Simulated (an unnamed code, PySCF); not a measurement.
CH$_{7}$ClGeN$_{2}$, singlet, geometry from GFN2-xTB, atoms displaced at random by about 0.03 Å a coordinate. Base run: PBE0/STO-3G, gradient (PySCF).

Here is a job for PySCF.
```python
from pyscf import gto, scf, dft

mol = gto.Mole()
mol.atom = '''
    C     1.76977234    0.16487823    1.14892149
    Ge    0.02295728    0.19016290    0.17026724
    N    -1.34413649   -0.12091043    1.37833235
    N    -0.06840764    1.74766020   -0.80581043
    Cl   -0.20130798   -1.33147666   -1.21514369
    H     1.90117408   -0.76611147    1.62189931
    H     1.82945877    0.97692772    1.78484980
    H     2.57787634    0.19162828    0.35930179
    H    -2.25309026   -0.37372900    1.06743823
    H    -1.43352096    0.51185919    2.16870691
    H    -0.86714263    1.79745638   -1.52207398
    H    -0.08506064    2.57355245   -0.30914152
'''
mol.basis = 'sto-3g'
mol.verbose = 3
mol.build()

mf = dft.RKS(mol)
mf.xc = 'pbe0'
mf.kernel()
g = mf.nuc_grad_method()
grad = g.kernel()
```

Programs used: unnamed code, PySCF; a row that names a program was run with it.

The coordinate followed is x of atom 12.

The base run was repeated with changes; each row names its change, and settings that it needs were set with it.

| change | dE/dx (Eh/bohr) | net force (Eh/bohr) |
|---|---|---|
| base | 0.000255 | 0.000100 |
| finite difference step (bohr) = 1e-4; conv_tol = 1e-11 | 0.000257 | - |
| grids.level = 5; grid_response = on | 0.000256 | 0.000000 |
| finite difference step (bohr) = 0.05; conv_tol = 1e-11 | 0.000250 | - |
| grid_response = on | 0.000257 | 0.000000 |
| grids.level = 0; grid_response = off | 0.000275 | 0.009418 |
| grids.level = 1; grid_response = on | 0.000237 | 0.000000 |
| finite difference step (bohr) = 1e-5; conv_tol = 1e-11 | 0.000258 | - |
| code = unnamed | 0.000255 | 0.000000 |
| grids.level = 5; grid_response = off | 0.000256 | 0.000021 |
| conv_tol = 1e-4 | 0.000262 | 0.000099 |
| density fitting = on; auxbasis_response = off | 0.000260 | 0.003339 |

The net force is zero for an exact gradient.
